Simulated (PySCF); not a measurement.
Structure problem from calculated spectra and properties.

Formula: C6H6O2.

* 13C NMR: chemical shifts (computed TMS as zero) by class: 171.0 (1 C), 146.5 (1 C), 136.0 (1 C), 109.3 (1 C), 107.5 (1 C), 26.7 (1 C) ppm [GIAO KT3/pcSseg-1]
* Dipole: 3.40 D [B3LYP/def2-SVPD]
* XPS: C1s 290.8, C1s 290.9, C1s 290.9, C1s 291.9, C1s 292.1, C1s 293.1, O1s 536.9, O1s 540.4 eV [ΔSCF SCAN, pcX-2 on the ionised atom, pcseg-1 elsewhere, spin-free X2C]
* UV, strongest line: among the 10 lowest singlet transitions: S2 at 4.93 eV (252 nm, f = 0.338) [TDDFT B3LYP/def2-SVPD]
* Triplet: lowest triplet excitation (Tamm–Dancoff): 3.23 eV [TDA B3LYP/def2-SVPD]
* 1H NMR: chemical shifts (computed TMS as zero) by class: 7.24 (1 H), 7.19 (1 H), 6.44 (1 H), 2.32 (3 H) ppm [GIAO KT3/pcSseg-1]
* Rotational structure: rotational constants A, B, C: 4.878, 1.640, 1.237 GHz [PBE0-D3(BJ)/def2-SVP]
* NMR, other nuclei: isotropic shieldings of nuclei other than C and H, by class: -236 (1 O), 39 (1 O) ppm [GIAO KT3/pcSseg-1]
* Valence photoelectron: vertical ionisation energy: 9.12 eV [ΔSCF B3LYP/def2-SVPD]
* UV, first state: lowest singlet excitation: 3.87 eV (321 nm, f = 0.000) [TDDFT B3LYP/def2-SVPD]

Gas-phase values; electronic properties from PySCF, density fitting. Levels stand in brackets. One conformer (not necessarily the lowest) at the PBE0-D3(BJ)/def2-SVP geometry, without solvent, vibrations or thermal averaging. Each NMR value is the plain mean over a class of atoms that symmetry, rotation or inversion makes alike.

Question: What is the compound? Reason from the data.

Answer: Numbering: `[CH3:1][C:2](=[O:3])[c:4]1[cH:5][cH:6][cH:7][o:8]1`. Its formula, C6H6O2, gives 4 degrees of unsaturation: 1 ring and 3 π bonds in the structure found (Kekulé form). 6 carbons fall into 6 classes; from least to most shielded: ketone carbonyl carbon [C2] (171.0 ppm), substituted aromatic carbon [C4] (146.5 ppm), aromatic CH next to a ring oxygen [C7] (136.0 ppm), aromatic CH carbon [C5] (109.3 ppm), aromatic CH carbon [C6] (107.5 ppm), methyl carbon next to a carbonyl [C1] (26.7 ppm). Hydrogen classes from least to most shielded: 1 H on an aromatic CH next to a ring oxygen, C7 (7.24 ppm), 1 H on an aromatic CH carbon, C5 (7.19 ppm), 1 H on an aromatic CH carbon, C6 (6.44 ppm), 3 H on a methyl carbon next to a carbonyl, C1 (2.32 ppm, a mean of values up to 0.8 ppm apart in this geometry). The other shieldings belong to: -236 ppm, ketone oxygen [O3]; 39 ppm, furan-type oxygen [O8]. The core levels belong to: C1s 290.8 eV, aromatic CH carbon [C5]; C1s 290.9 eV, methyl carbon next to a carbonyl [C1]; C1s 290.9 eV, aromatic CH carbon [C6]; C1s 291.9 eV, substituted aromatic carbon [C4]; C1s 292.1 eV, aromatic CH next to a ring oxygen [C7]; C1s 293.1 eV, ketone carbonyl carbon [C2]; O1s 536.9 eV, ketone oxygen [O3]; O1s 540.4 eV, furan-type oxygen [O8]. S1 is mainly HOMO−1→LUMO (weight 0.97); the largest Löwdin shares of the orbital it empties are 0.66 on the ketone oxygen, 0.12 on the ketone carbonyl carbon, 0.10 on the methyl carbon next to a carbonyl and 0.07 on the substituted aromatic carbon, of the orbital it fills 0.22 on the ketone carbonyl carbon, 0.21 on the ketone oxygen, 0.13 on an aromatic CH carbon and 0.11 on the aromatic CH next to a ring oxygen. The first electron is taken from the HOMO, whose largest Löwdin shares are 0.25 on the substituted aromatic carbon, 0.24 on the aromatic CH next to a ring oxygen, 0.13 on an aromatic CH carbon and 0.12 on an aromatic CH carbon. The optimised geometry has point group Cs and is an asymmetric top. Structure: `CC(=O)C1=CC=CO1`. Computed isomers that give other values at the same levels: `C#CCC(=C)OC=O` (rotational constant A: 4.072 GHz; this holds for the one conformer computed); `CC(=O)c1ccoc1` (smallest rotational constant: 1.186 GHz; this holds for the one conformer computed); `Oc1cccc(O)c1` (rotational constant A: 3.785 GHz; this holds for the one conformer computed). The assignments are read from this structure; whether some other isomer fits the data as well wasn't checked.

Shape of the structure used: `[CH3:1][C:2](=[O:3])[c:4]1[cH:5][cH:6][cH:7][o:8]1`: C1–C2–C4–C5 180°.

Time and hardware: 7 timed runs behind this (inputs of 14 atoms) took 28 s to 2.4 min of wall time each (median 56 s), on one thread of Intel Xeon 6975P-C (where recorded). For example: KT3/pcSseg-1 NMR shielding, 28 s; PBE0-D3(BJ)/def2-SVP geometry optimisation (4 runs), 46 s to 2.1 min each; TDDFT B3LYP/def2-SVPD, 2.4 min. Each time covers all that its run computed. Some hosts were shared with other jobs, which can slow a run.
